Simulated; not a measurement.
`NBO[SiH2]Cl` + `C[CH2][SbH2]` → `N[BH][SbH2]` + `CCO[SiH2]Cl`  (redistribution)

Program: an electronic-structure code. Geometries: PBE0-D4/def2-TZVP. ΔE: electronic, gas phase. CBS: MP2 limit from def2 TZ/QZ plus the TZ coupled-cluster correction, frozen cores. Functionals use def2-TZVPP. B3LYP here is the variant with VWN-RPA as its local correlation; programs differ in this. HSE06 is defined as in plane-wave codes. Elements past krypton have def2 core potentials. For Sb outer-core shells are correlated without core-valence functions, which leaves a few kJ/mol of doubt a bond. Each species was taken in one conformer, which may not be the lowest.

```json
{"level": "LDA (SPW92)", "ΔE (kcal/mol)": "36.4", "difference from CCSD(T)/CBS": "-2.8"}
{"level": "revPBE-D4", "ΔE (kcal/mol)": "36.2", "difference from CCSD(T)/CBS": "-3.0"}
{"level": "BLYP-D4", "ΔE (kcal/mol)": "38.0", "difference from CCSD(T)/CBS": "-1.2"}
{"level": "r2SCAN-D4", "ΔE (kcal/mol)": "38.5", "difference from CCSD(T)/CBS": "-0.7"}
{"level": "B97M-V", "ΔE (kcal/mol)": "39.9", "difference from CCSD(T)/CBS": "0.7"}
{"level": "PBE0-D4", "ΔE (kcal/mol)": "37.1", "difference from CCSD(T)/CBS": "-2.1"}
{"level": "B3LYP-D4", "ΔE (kcal/mol)": "38.6", "difference from CCSD(T)/CBS": "-0.6"}
{"level": "r2SCANh-D4", "ΔE (kcal/mol)": "38.6", "difference from CCSD(T)/CBS": "-0.6"}
{"level": "r2SCAN0-D4", "ΔE (kcal/mol)": "38.7", "difference from CCSD(T)/CBS": "-0.5"}
{"level": "BHLYP-D4", "ΔE (kcal/mol)": "39.5", "difference from CCSD(T)/CBS": "0.3"}
{"level": "CAM-B3LYP-D4", "ΔE (kcal/mol)": "38.7", "difference from CCSD(T)/CBS": "-0.5"}
{"level": "ωB97X-V", "ΔE (kcal/mol)": "37.4", "difference from CCSD(T)/CBS": "-1.8"}
{"level": "ωB97M-V", "ΔE (kcal/mol)": "38.5", "difference from CCSD(T)/CBS": "-0.7"}
{"level": "B2PLYP", "ΔE (kcal/mol)": "39.2", "difference from CCSD(T)/CBS": "0.0"}
{"level": "PBE-QIDH", "ΔE (kcal/mol)": "38.7", "difference from CCSD(T)/CBS": "-0.5"}
{"level": "PBE", "ΔE (kcal/mol)": "36.1", "difference from CCSD(T)/CBS": "-3.1"}
{"level": "revPBE", "ΔE (kcal/mol)": "35.9", "difference from CCSD(T)/CBS": "-3.3"}
{"level": "BLYP", "ΔE (kcal/mol)": "37.7", "difference from CCSD(T)/CBS": "-1.5"}
{"level": "r2SCAN", "ΔE (kcal/mol)": "38.5", "difference from CCSD(T)/CBS": "-0.7"}
{"level": "B3LYP", "ΔE (kcal/mol)": "38.4", "difference from CCSD(T)/CBS": "-0.8"}
{"level": "r2SCANh", "ΔE (kcal/mol)": "38.6", "difference from CCSD(T)/CBS": "-0.6"}
{"level": "r2SCAN0", "ΔE (kcal/mol)": "38.7", "difference from CCSD(T)/CBS": "-0.5"}
{"level": "HSE06", "ΔE (kcal/mol)": "37.0", "difference from CCSD(T)/CBS": "-2.2"}
{"level": "BHLYP", "ΔE (kcal/mol)": "39.3", "difference from CCSD(T)/CBS": "0.1"}
{"level": "CAM-B3LYP", "ΔE (kcal/mol)": "38.6", "difference from CCSD(T)/CBS": "-0.6"}
{"level": "LC-ωPBE", "ΔE (kcal/mol)": "37.4", "difference from CCSD(T)/CBS": "-1.8"}
{"level": "RPA@PBE/def2-TZVPP", "ΔE (kcal/mol)": "37.8", "difference from CCSD(T)/CBS": "-1.4"}
{"level": "HF/def2-SVP", "ΔE (kcal/mol)": "37.9", "difference from CCSD(T)/CBS": "-1.3"}
{"level": "CCSD/def2-SVP", "ΔE (kcal/mol)": "37.4", "difference from CCSD(T)/CBS": "-1.8"}
{"level": "HF/def2-TZVPP", "ΔE (kcal/mol)": "39.7", "difference from CCSD(T)/CBS": "0.5"}
{"level": "MP2/def2-TZVPP", "ΔE (kcal/mol)": "40.5", "difference from CCSD(T)/CBS": "1.3"}
{"level": "SCS-MP2/def2-TZVPP", "ΔE (kcal/mol)": "40.0", "difference from CCSD(T)/CBS": "0.8"}
{"level": "CCSD/def2-TZVPP", "ΔE (kcal/mol)": "39.1", "difference from CCSD(T)/CBS": "-0.1"}
{"level": "CCSD(T)/def2-TZVPP", "ΔE (kcal/mol)": "38.9", "difference from CCSD(T)/CBS": "-0.3"}
{"level": "HF/def2-QZVPP", "ΔE (kcal/mol)": "39.9", "difference from CCSD(T)/CBS": "0.7"}
{"level": "MP2/def2-QZVPP", "ΔE (kcal/mol)": "40.7", "difference from CCSD(T)/CBS": "1.5"}
{"level": "SCS-MP2/def2-QZVPP", "ΔE (kcal/mol)": "40.3", "difference from CCSD(T)/CBS": "1.1"}
{"level": "HF/CBS(def2)", "ΔE (kcal/mol)": "40.0", "difference from CCSD(T)/CBS": "0.8"}
{"level": "MP2/CBS(def2)", "ΔE (kcal/mol)": "40.7", "difference from CCSD(T)/CBS": "1.5"}
{"level": "CCSD/CBS(def2)", "ΔE (kcal/mol)": "39.4", "difference from CCSD(T)/CBS": "0.2"}
{"level": "CCSD(T)/CBS", "ΔE (kcal/mol)": "39.2", "difference from CCSD(T)/CBS": "0"}
```

Q: What do rigid-rotor, harmonic-oscillator terms from PBE0-D4/def2-TZVP frequencies (298.15 K, 1 bar) make of the CCSD(T)/CBS value? (Best estimate.)

A: Computed: ΔZPE = +0.3 kcal/mol, ΔH = +39.5 kcal/mol, ΔS = 1 J/(mol·K), ΔG = +39.5 kcal/mol. Modes under 50 cm⁻¹ make the entropy rough.

Largest T1 diagnostic among the species: 0.014.

Leaving LDA and LC-ωPBE aside and taking each functional with its dispersion term where it has one, the values spread over 3.7 kcal/mol, from revPBE-D4 to B97M-V. At CCSD(T), def2-SVP lies −2.0 kcal/mol from the extrapolated value and def2-TZVPP −0.3 kcal/mol. From PBE to PBE0 (25 % exact exchange), in def2-TZVPP and without D4, ΔE moves by +0.9 kcal/mol.

CCSD(T)/CBS has its own doubt, a few kJ/mol and more with outer-core shells, so smaller differences from it don't rank the levels.

Wall-clock times of runs on species here (8 to 12 atoms): revPBE-D4/def2-TZVPP single point (4 runs), 1.9 to 3.8 s each; PBE0-D4/def2-TZVPP single point (4 runs), 2.5 to 6 s each; B3LYP-D4/def2-TZVPP single point (4 runs), 3.3 to 9.5 s each; r2SCANh-D4/def2-TZVPP single point (4 runs), 4.3 to 10 s each; B97M-V/def2-TZVPP single point (4 runs), 8.5 to 19 s each; PBE0-D4/def2-TZVP vibrational analysis (4 runs), 87 s to 5.1 min each. They ran on 2 to 4 threads of various Arm Neoverse processors (where recorded). Some hosts were shared, so the times are rough. The program was a development build.
